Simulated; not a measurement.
Values are calculated unless marked as measured or tabulated.
Task: Ionisation of Np44+, [Kr] 4d10 4f3, to Np45+, [Kr] 4d10 4f2, under several functionals. Scalar-relativistic Kohn-Sham, spin-polarised, spherical densities, point nucleus; open shells are filled with parallel spins first (spin-orbit coupling, left out, can overturn this in heavy ions); a radial shooting solver on a logarithmic mesh with Libxc functionals. Known Delta-SCF values: XLYP 2148.3 eV; revPBE 2148.5 eV; SOGGA 2148.3 eV. What does exchange-only PBE give, and what is its highest occupied eigenvalue?

Result: 2146.5 eV by Delta-SCF; the 4f eigenvalue is -2109.7 eV. NIST: 2140 eV (theoretical).

Timing: 14 timed runs behind this took 0.2 to 0.22 s of wall time each (median 0.21 s), on one thread (processor not recorded).
